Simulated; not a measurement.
Reactions of CH$_{4}$O$_{2}$SSi (`O[Si]1(S)CO1`).

Program: an electronic-structure code. Geometries: PBE0-D4/def2-TZVP. ΔE: electronic, gas phase. CCSD(T)/CBS is the MP2 limit (def2-TZVPP, def2-QZVPP) plus CCSD(T) − MP2 in def2-TZVPP, frozen cores. This one scheme is used for every species, atoms too. Functionals use def2-TZVPP. Open shells (•) are unrestricted, without spin–orbit coupling. Spin–orbit coupling would lower the free atoms: a little for C, O, S, Si. def2 core potentials past Kr. For Sn outer-core shells are correlated without core-valence functions, so the limit isn't a true one: a few kJ/mol of doubt a bond, and 10 to 20 or more in all where bonds break to atoms. Each species was taken in one conformer, which may not be the lowest.

```
                                             reaction  B2PLYP (kcal/mol)  MP2/CBS(def2) (kcal/mol)  CCSD(T)/CBS(def2) (kcal/mol)
             `O[Si]1(S)CO1` + H₂ → `S[SiH]1CO1` + H₂O               21.5                      22.6                          21.2
`O[Si]1(S)CO1` + `[SnH4]` → `O[Si]1([SnH3])CO1` + H₂S               11.4                      10.9                          10.2
          `O[Si]1(S)CO1` + H–F → `O[Si]1(F)CO1` + H₂S              -20.0                     -16.3                         -17.8
         `O[Si]1(S)CO1` → C• + 4 H• + 2 O• + S• + Si•              803.0                     841.9                         817.6
          `O[Si]1(S)CO1` + H₂O → `O[Si]1(O)CO1` + H₂S              -11.5                      -8.9                          -9.9
`O[Si]1(S)CO1` + silanol → `O[Si]1(O[SiH3])CO1` + H₂S              -15.2                     -13.9                         -15.0
                     `O[Si]1(S)CO1` → `O=C(S)O[SiH3]`               18.6                      25.7                          23.0
          `O[Si]1(S)CO1` + CH₄ → `C[Si]1(S)CO1` + H₂O               25.7                      23.8                          23.7
         `O[Si]1(S)CO1` + HCl → `O[Si]1(Cl)CO1` + H₂S               -8.1                      -7.5                          -7.5
                       `O[Si]1(S)CO1` → `O[SiH]1OCS1`              -18.3                     -19.2                         -18.9
```

Largest T1 diagnostic: 0.015, for `O=C(S)O[SiH3]`.

Wall times of runs on species here (2 to 12 atoms): CCSD(T)/def2-QZVPP single point (7 runs), 0.15 to 8 s each on 2 threads, plus one NVIDIA H100 GPU for one of the runs; MP2/def2-QZVPP single point (11 runs), 3.6 to 29 s each on 2 to 4 threads, plus one NVIDIA H100 GPU for one of the runs; PBE0-D4/def2-TZVP relaxation (18 runs), 0.15 to 87 s each on 2 to 4 threads, plus one NVIDIA H100 GPU for one of the runs; CCSD(T)/def2-TZVPP single point (18 runs), 0.1 s to 3.3 min each on 2 to 4 threads, plus one NVIDIA H100 GPU for one of the runs. They ran on various AMD EPYC, Arm Neoverse and Intel Xeon processors (where recorded). Some hosts and some GPUs were shared with other jobs. The program was a development build.
